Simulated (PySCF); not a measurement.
**Two-component Hartree-Fock for Lr⁶⁸⁺ (lawrencium, charge +68)**

Start: [Ar] 3d10 4s2 4p5; 4p1/2 filled at m_j = -1/2, +1/2; 4p3/2 filled at m_j = -1/2, +1/2, +3/2. Calculated with PySCF 2.14 in an uncontracted even-tempered set (15 s from 14 bohr⁻², ratio 2.8; 14 p from 18 bohr⁻², ratio 2.8; 9 d from 31 bohr⁻², ratio 2.8; 4 f from 75 bohr⁻², ratio 3): generalised Hartree-Fock with the X2C-1e Hamiltonian and a Gaussian nucleus; spin-orbit coupling (SO) screened by Boettger's factors.

```csv
spinor shell,electrons,"ε, screened SO (eV)",weight of nominal j (screened SO),"rms radius, screened SO (bohr)"
1s1/2,2,-158320.8,1.000,0.0127
2s1/2,2,-34676.2,1.000,0.0516
2p1/2,2,-33710.4,1.000,0.0427
2p3/2,4,-26874.8,1.000,0.0537
3s1/2,2,-12196.4,1.000,0.131
3p1/2,2,-11772.0,1.000,0.124
3p3/2,4,-10070.4,1.000,0.144
3d3/2,4,-9448.7,1.000,0.123
3d5/2,6,-9124.9,1.000,0.128
4s1/2,2,-5816.6,1.000,0.274
4p1/2,2,-5636.4,1.000,0.264
4p3/2,3,-5066.4,1.000,0.288
```

| quantity | screened SO |
| --- | --- |
| E (hartree) | -33540.93695 |
| M_J | 3/2 |
| ⟨J²⟩ | 3.750 |
| ⟨L²⟩ | 2.314 |
| ⟨S²⟩ | 1.064 |

Each row is a mean over spinors that exchange with the open shell spreads, by up to 19.599 eV (4s1/2).

Breit and QED terms are absent; they matter most for the inner s and p1/2 levels.

Densities and radii are taken from the X2C orbitals without a picture-change correction, which distorts them close to the nucleus.

Cost: the PySCF run behind this needed 10 s (wall time) on one thread of Arm Neoverse V1. The host was shared with other jobs. Work shared with other runs, such as the integrals, isn't counted.
